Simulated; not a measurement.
Task: Name a neutral molecule of C, Cl, Ga, N and H with size of the dipole moment (PBE/def2-TZVPP) between 2.55 and 2.85 D and HOMO energy (PBE/def2-TZVPP) between -5.45 and -5.15 eV (PBE0-D4/def2-TZVP geometry).

Result: `CC[N](C)[GaH][Cl]` (2.61 D, -5.40 eV). Other molecules can fit too; these were computed, each in one conformer that needn't be the lowest.

Wall time of a run on this molecule: PBE0-D4/def2-TZVP relaxation, 52 s. It ran on one NVIDIA H100 GPU, with 2 threads of AMD EPYC 7R13. Shared host and GPU; development build.
